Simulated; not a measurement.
Reactions of `BOC(=N)Cl`.

Isolated molecules relaxed with PBE0-D4/def2-TZVP; ΔE leaves out vibrations. CBS: MP2 limit from def2 TZ/QZ plus the TZ coupled-cluster correction, frozen cores. This one scheme is used for every species, atoms too. Functionals use def2-TZVPP. B3LYP here is the variant with VWN-RPA as its local correlation; programs differ in this. Open shells (•) are unrestricted, without spin–orbit coupling. Spin–orbit coupling would lower the free atoms: a little for B, C, Cl, O. For Ge, Se outer-core shells are correlated without core-valence functions, so the limit isn't a true one: a few kJ/mol of doubt a bond, and 10 to 20 or more in all where bonds break to atoms. Scalar relativity is left out up to krypton. One conformer a species, not always the lowest. Close contacts that the SMILES don't draw, and that count in the energies: H···Al 2.01 Å in `B[CH](B)[AlH2]`; O···B 1.66 Å in `BC(C)(C)O`.

```
                                                          reaction  HF/CBS(def2) (kcal/mol)  MP2/CBS(def2) (kcal/mol)  B3LYP-D4 (kcal/mol)  r2SCAN-D4 (kcal/mol)
                        `BOC(=N)Cl` + H₂Se → `N=C(Cl)[SeH]` + `BO`                      0.3                      -8.0                 -5.0                  -5.1
                       `BOC(=N)Cl` + `N=CO` → `BOC=N` + `N=C(O)Cl`                     -3.3                      -2.7                 -2.6                  -3.0
            `BOC(=N)Cl` + `[SH][GeH3]` → `B[S][GeH3]` + `N=C(O)Cl`                      5.1                      -0.1                  1.4                  -1.2
                      `BOC(=N)Cl` → B• + C• + Cl• + 3 H• + N• + O•                    499.1                     753.2                734.5                 736.9
                                  `BOC(=N)Cl` + H₂ → `BOC=N` + HCl                    -26.5                     -18.6                -18.9                 -17.2
                             `BOC(=N)Cl` + H–F → `N=C(F)Cl` + `BO`                     -3.5                       0.4                 -3.1                  -4.5
      `BOC(=N)Cl` + `B[CH2][AlH2]` → `B[CH](B)[AlH2]` + `N=C(O)Cl`                     19.0                       8.7                 11.9                   6.1
             `BOC(=N)Cl` + `BC(C)(C)O` → `BC(B)(C)O` + `COC(=N)Cl`                     47.0                      44.4                 43.8                  42.0
`BOC(=N)Cl` + `[CH2]1[NH][AlH]1` → `B[N]1[CH2][AlH]1` + `N=C(O)Cl`                     -8.5                     -10.0                -10.2                 -11.3
                 `BOC(=N)Cl` + `BNCC=C` → `BN(B)CC=C` + `N=C(O)Cl`                      2.2                      -0.9                  0.9                  -0.2
```

Q: Give the CCSD(T)/CBS values in the same order. (An estimate is asked.)

A: the program gave: -5.7, -2.5, 1.1, 728.4, -20.3, -0.6, 9.7, 44.5, -9.0, 0.5 kcal/mol.

Largest T1 diagnostic: 0.015, for `BOC=N`.

Wall times of runs on species here (2 to 15 atoms): PBE0-D4/def2-TZVPP single point (22 runs), 0.05 to 6.5 s each; B3LYP-D4/def2-TZVPP single point (22 runs), 0.1 to 9 s each; r2SCAN-D4/def2-TZVPP single point (22 runs), 0.2 to 11 s each; PBE0-D4/def2-TZVP relaxation (22 runs), 0.15 to 97 s each; CCSD(T)/def2-TZVPP single point (22 runs), 0.1 s to 12 min each; PBE0-D4/def2-TZVP vibrational analysis (22 runs), 0.15 s to 3.9 min each. They ran on 2 to 4 threads of various AMD EPYC and Arm Neoverse processors (where recorded). Some hosts were shared with other jobs. The program was a development build.
